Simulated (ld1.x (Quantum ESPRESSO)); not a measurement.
# Building the PAW potential for Sm (LDA (PZ), scalar-relativistic).

* Element: samarium
* Generator: ld1.x (Quantum ESPRESSO) 7.5
* Type: PAW
* Functional: LDA (PZ)
* Relativity: scalar-relativistic
* Frozen core: [Kr] 4d10 4f5
* Valence charge: 11
* Reference configuration: 5s2 5p6 5d1 6s1.75 6p0.25
* Partial waves: 5s (bound): rcut 2.55, rcutus 2.95 bohr; 6s (bound): rcut 2.55, rcutus 2.95 bohr; 5p (bound): rcut 3.00, rcutus 3.55 bohr; 6p (bound): rcut 3.00, rcutus 3.55 bohr; 5d (bound): rcut 2.15, rcutus 2.55 bohr; 5d channel at 0.15 Ry: rcut 2.15, rcutus 2.55 bohr
* Local potential: all-electron potential smoothed inside 2.50 bohr (lloc = -2)
* Core correction: Bessel-smoothed model core, default radius (core density twice the valence density)
* Augmentation charge: BESSEL, radius 1.75 bohr

All-electron outer shells of the reference configuration (LDA (PZ), scalar-relativistic, ld1.x):

```tsv
shell	level (eV)	outermost node (bohr)	outermost maximum (bohr)
4d	-135.65	0.28	0.58
5s	-47.16	0.68	1.25
5p	-26.40	0.73	1.42
4f	-8.49	–	0.61
6s	-4.34	1.66	3.44
5d	-3.15	0.83	2.03
6p	-1.56	1.99	4.64
```

**Question.** Is a potential produced?

**Answer.** No. ld1.x (Quantum ESPRESSO) 7.5 stopped with "new_paw_hamiltonian: negative rho": the pseudo-density turned negative during the self-consistent test, most likely because a state had been found with a wrong node count and its wave set to zero before. Before that it printed "Warning: n=3, l=1 expected 1 nodes, found 0".

Timing: the run behind this lasted 1.1 s of wall time on one thread (processor not recorded).
